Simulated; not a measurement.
The numbers below are computed, except where a source is named.
Hs4+, 104 electrons, occupied as [Hg] 5f14 6p5 6d4 7p1 (not the ground configuration).

Level of theory: Dirac Kohn-Sham, PBE, spin-unpolarised, spherical densities, finite nucleus; open shells fill j = l - 1/2 first; Fermi nuclear charge, rms radius 5.97 fm (estimated from 0.836 A^(1/3) + 0.57 fm) (a radial shooting solver on a logarithmic mesh with Libxc functionals).

Energy parts (Ry):
total: -85712.2774
kinetic: 117679.9401
electron-nucleus: -232690.7710
Hartree: 30600.7077
exchange-correlation: -1302.1540

Orbitals (lengths in bohr, moments of r in powers of bohr; r(90%) holds 90 % of the orbital's charge):
orbital,occ.,eigenvalue (Ry),<r^2>,<r>,r(90%),small-component weight
1s1/2,2,-12753.60,0.0001601,0.01052,0.0199,1.88e-01
2s1/2,2,-2548.229,0.002289,0.04319,0.0695,4.59e-02
2p1/2,2,-2478.499,0.001497,0.03386,0.0589,4.64e-02
2p3/2,4,-1829.358,0.002647,0.04655,0.0759,3.59e-02
3s1/2,2,-677.7456,0.01503,0.1139,0.169,1.61e-02
3p1/2,2,-644.0309,0.01319,0.1056,0.161,1.61e-02
3p3/2,4,-488.4182,0.01917,0.1282,0.193,1.30e-02
3d3/2,4,-435.5122,0.01409,0.1095,0.171,1.29e-02
3d5/2,6,-407.7087,0.01562,0.1158,0.179,1.22e-02
4s1/2,2,-191.5849,0.06781,0.2447,0.351,6.19e-03
4p1/2,2,-175.3085,0.06607,0.2404,0.349,6.11e-03
4p3/2,4,-131.6446,0.09053,0.2822,0.407,4.91e-03
4d3/2,4,-106.2091,0.08657,0.2741,0.405,4.69e-03
4d5/2,6,-98.88719,0.09367,0.2855,0.420,4.43e-03
4f5/2,6,-65.42952,0.08149,0.2655,0.405,4.08e-03
4f7/2,8,-63.30982,0.08465,0.2708,0.412,3.97e-03
5s1/2,2,-50.07036,0.2669,0.4882,0.688,2.28e-03
5p1/2,2,-42.96829,0.2790,0.4981,0.707,2.17e-03
5p3/2,4,-30.87163,0.3807,0.5823,0.825,1.69e-03
5d3/2,4,-20.50771,0.4392,0.6223,0.899,1.46e-03
5d5/2,6,-18.76079,0.4771,0.6487,0.937,1.36e-03
6s1/2,2,-11.10054,1.164,1.022,1.44,6.31e-04
6p1/2,2,-8.68855,1.355,1.101,1.57,5.43e-04
5f5/2,6,-6.80017,0.7269,0.7879,1.20,9.19e-04
5f7/2,8,-6.46712,0.7639,0.8074,1.23,8.80e-04
6p3/2,3,-6.35970,1.961,1.325,1.89,3.78e-04
6d3/2,4,-3.58335,3.173,1.676,2.45,2.30e-04
6d5/2,0,-3.37539,3.491,1.759,2.56,2.09e-04
7p1/2,1,-2.63135,7.210,2.549,3.60,1.12e-04
7p3/2,0,-2.20725,9.781,2.971,4.17,8.68e-05

The highest occupied level is 7p1/2 at -35.801 eV. The configuration is held as typed, so some empty levels lie below it. The electron density at the nucleus is 2.46e+07 e/bohr^3.

The calculation behind this took 0.2 s (wall time) on one thread (processor not recorded).
